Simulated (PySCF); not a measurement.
Related species of one series. Method used: core-valence-separated Tamm–Dancoff BHandHLYP/aug-pcX-1 (pcseg-1 on H, def2-SVPD on Si) in PySCF, non-relativistic, gas phase, PBE0-D3(BJ)/def2-SVP geometry. BHandHLYP without relativity tends to put these K edges a few eV too low, so spacings mean more than positions. One conformer each. Roots within 0.03 eV on the same or equivalent atoms are summed; «strongest» means within the roots computed.

**Question.** Order them by the first intense line (a tenth or more of the edge's strongest) of the oxygen K edge, lowest first.
A. `[CH3:1][O:2][C:3](=[O:4])[SiH2:5][O:6][SiH3:7]`
B. `[CH3:1][C:2](=[O:3])[NH:4][SiH2:5][O:6][SiH3:7]`
C. `[CH3:1][CH:2]([CH3:3])[SiH2:4][O:5][SiH3:6]`

**Answer.** A (529.14 eV), B (529.48 eV), C (533.67 eV).

| SMILES | E (eV) | f | core hole on | site | polarised | strongest line (eV) | its f |
| --- | --- | --- | --- | --- | --- | --- | --- |
| COC(=O)[SiH2]O[SiH3] | 529.14 | 0.046 | O4 | carbonyl oxygen | normal to the local trigonal plane (1s→π*) | 529.14 | 0.046 |
| CC(=O)N[SiH2]O[SiH3] | 529.48 | 0.042 | O3 | amide oxygen | normal to the local trigonal plane (1s→π*) | 529.48 | 0.042 |
| CC(C)[SiH2]O[SiH3] | 533.67 | 0.023 | O5 | siloxane oxygen | – | 533.67 | 0.023 |

The range is 4.53 eV. The lines marked π* (up to 529.48 eV) lie below the first intense lines of the neutral species whose SMILES has no multiple bond at oxygen (from 533.67 eV).

**Question.** Order them by the first intense line (a tenth or more of the edge's strongest) of the carbon K edge, lowest first.
A. `[CH3:1][O:2][C:3](=[O:4])[SiH2:5][O:6][SiH3:7]`
B. `[CH3:1][C:2](=[O:3])[NH:4][SiH2:5][O:6][SiH3:7]`
C. `[CH3:1][CH:2]([CH3:3])[SiH2:4][O:5][SiH3:6]`

**Answer.** A (284.38 eV), B (284.73 eV), C (285.39 eV).

| SMILES | E (eV) | f | core hole on | site | polarised | strongest line (eV) | its f |
| --- | --- | --- | --- | --- | --- | --- | --- |
| COC(=O)[SiH2]O[SiH3] | 284.38 | 0.080 | C3 | carbonyl carbon | normal to the local trigonal plane (1s→π*) | 284.38 | 0.080 |
| CC(=O)N[SiH2]O[SiH3] | 284.73 | 0.086 | C2 | amide carbonyl carbon | normal to the local trigonal plane (1s→π*) | 284.73 | 0.086 |
| CC(C)[SiH2]O[SiH3] | 285.39 | 0.007 | C3 | methyl carbon | – | 286.19 | 0.051, sum of 2 |

The range is 1.01 eV. The lines marked π* (up to 284.73 eV) lie below the first intense lines of the neutral species whose SMILES has no multiple bond at carbon (from 285.39 eV).

Run times: 3 timed runs behind this (inputs of 15 to 18 atoms) took 54 to 63 s of wall time each, on one thread of AMD EPYC. The hosts were shared, so the times are rough.
